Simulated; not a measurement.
All-electron atom: P8+ in [He] 2s2 2p2 3s1 (not the ground configuration). Method: scalar-relativistic Kohn-Sham, BP86, spin-unpolarised, spherical densities, point nucleus; computed with a radial shooting solver on a logarithmic mesh with Libxc functionals.

Normalised radial functions P(r) = r R(r), r in bohr:

| r | 2s | 2p |
|---|---|---|
| 0.004668 | 0.1524 | 0.0028 |
| 0.005221 | 0.1689 | 0.0035 |
| 0.005839 | 0.1870 | 0.0043 |
| 0.006531 | 0.2068 | 0.0054 |
| 0.007306 | 0.2284 | 0.0067 |
| 0.008171 | 0.2519 | 0.0083 |
| 0.00914 | 0.2774 | 0.0103 |
| 0.01022 | 0.3049 | 0.0127 |
| 0.01143 | 0.3344 | 0.0157 |
| 0.01279 | 0.3659 | 0.0194 |
| 0.01431 | 0.3993 | 0.0240 |
| 0.016 | 0.4345 | 0.0295 |
| 0.0179 | 0.4712 | 0.0364 |
| 0.01986 | 0.5063 | 0.0441 |
| 0.02221 | 0.5447 | 0.0541 |
| 0.02484 | 0.5831 | 0.0663 |
| 0.02779 | 0.6208 | 0.0811 |
| 0.03108 | 0.6565 | 0.0989 |
| 0.03477 | 0.6891 | 0.1204 |
| 0.03889 | 0.7169 | 0.1460 |
| 0.04349 | 0.7382 | 0.1765 |
| 0.04865 | 0.7509 | 0.2126 |
| 0.05441 | 0.7526 | 0.2550 |
| 0.06086 | 0.7407 | 0.3044 |
| 0.06808 | 0.7126 | 0.3616 |
| 0.07614 | 0.6656 | 0.4271 |
| 0.08517 | 0.5972 | 0.5012 |
| 0.09526 | 0.5052 | 0.5842 |
| 0.1066 | 0.3881 | 0.6758 |
| 0.1192 | 0.2453 | 0.7750 |
| 0.1333 | 0.0777 | 0.8805 |
| 0.1491 | -0.1123 | 0.9901 |
| 0.1668 | -0.3205 | 1.1007 |
| 0.1865 | -0.5406 | 1.2083 |
| 0.2086 | -0.7639 | 1.3084 |
| 0.2334 | -0.9802 | 1.3955 |
| 0.261 | -1.1776 | 1.4635 |
| 0.292 | -1.3434 | 1.5061 |
| 0.3266 | -1.4658 | 1.5177 |
| 0.3653 | -1.5346 | 1.4942 |
| 0.4086 | -1.5436 | 1.4334 |
| 0.457 | -1.4914 | 1.3362 |
| 0.5111 | -1.3825 | 1.2067 |
| 0.5717 | -1.2268 | 1.0521 |
| 0.6395 | -1.0393 | 0.8823 |
| 0.7096 | -0.8520 | 0.7210 |
| 0.7936 | -0.6532 | 0.5543 |
| 0.8877 | -0.4725 | 0.4046 |
| 0.9929 | -0.3208 | 0.2789 |
| 1.111 | -0.2031 | 0.1803 |
| 1.242 | -0.1188 | 0.1084 |
| 1.389 | -0.0637 | 0.0601 |
| 1.554 | -0.0310 | 0.0304 |
| 1.738 | -0.0135 | 0.0139 |
| 1.944 | -0.0052 | 0.0056 |
| 2.175 | -0.0017 | 0.0020 |
| 2.432 | -0.0005 | 0.0006 |
| 2.721 | -0.0001 | 0.0002 |
| 3.043 | 0.0000 | 0.0000 |
| 3.404 | 0.0000 | 0.0000 |
| 3.807 | 0.0000 | 0.0000 |

2s: eigenvalue -408.31 eV, 1 radial node at r = 0.140 bohr, <r> = 0.466 bohr, 90 % of the charge inside 0.719 bohr. 2p: eigenvalue -368.68 eV, 0 radial nodes, <r> = 0.413 bohr, 90 % of the charge inside 0.672 bohr.

Timing: the calculation behind this took 0.05 s of wall time on one thread (processor not recorded).
